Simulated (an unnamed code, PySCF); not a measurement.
Molecule: MgO, charge 0, multiplicity 1. SMILES: [O]=[Mg]
Structure (B3LYP-D3(BJ)/def2-TZVP (unnamed code) minimum search):
```xyz
2

Mg     0.0000     0.0000    -0.6958
O      0.0000     0.0000     1.0436
```

Quantity: vertical electron affinity (to the doublet state of charge -1; a positive value means that the extra electron is bound; the negative MP2 values reflect a breakdown of second-order perturbation theory on poor Hartree-Fock references, not an unbound anion; each state is the SCF solution reached for its spin; for the doublet the Hartree-Fock reference is unstable and T1 is 0.178; for the singlet the Hartree-Fock reference is unstable and T1 is 0.049), in eV. Correlated levels leave the core frozen; radicals and triplets are spin-unrestricted; no spin-orbit term is included. No relativistic terms. Anions need diffuse functions: plain sets have none, and the def2-D sets add few, on some elements no p functions. 

| level | program | vertical electron affinity (eV) |
|---|---|---|
| RI-HF/def2-TZVPPD | unnamed code | 2.75 |
| RI-HF/def2-QZVPPD | unnamed code | 2.76 |
| SVWN5/def2-TZVPD | unnamed code | 1.85 |
| r2SCAN/def2-TZVPD | unnamed code | 1.90 |
| B3LYP/def2-TZVPD | unnamed code | ___ |
| PBE0/def2-TZVPD | unnamed code | 1.91 |
| M06-2X/def2-TZVPD | PySCF | 1.95 |
| CAM-B3LYP/def2-TZVPD | unnamed code | 1.97 |
| wB97M-V/def2-TZVPD | unnamed code | ___ |
| wB97X-V/def2-TZVPD | unnamed code | 1.88 |
| wB97X/def2-TZVPD | unnamed code | 1.91 |
| B2PLYP/def2-TZVPD | unnamed code | 1.37 |
| RI-MP2/def2-TZVPPD | unnamed code | -0.14 |
| RI-MP2/def2-QZVPPD | unnamed code | -0.15 |
| CCSD/def2-SVPD | unnamed code | ___ |
| CCSD/def2-TZVPPD | unnamed code | 1.61 |
| CCSD/def2-QZVPPD | unnamed code | ___ |
| CCSD(T)/def2-SVPD | unnamed code | 1.54 |
| CCSD(T)/def2-TZVPPD | unnamed code | ___ |
| CCSD(T)/def2-QZVPPD | unnamed code | 1.39 |

Task: Some entries are withheld; supply them.

Result: 
- B3LYP/def2-TZVPD, vertical electron affinity (eV): 1.89
- wB97M-V/def2-TZVPD, vertical electron affinity (eV): 1.76
- CCSD/def2-SVPD, vertical electron affinity (eV): 1.64
- CCSD/def2-QZVPPD, vertical electron affinity (eV): 1.65
- CCSD(T)/def2-TZVPPD, vertical electron affinity (eV): 1.45
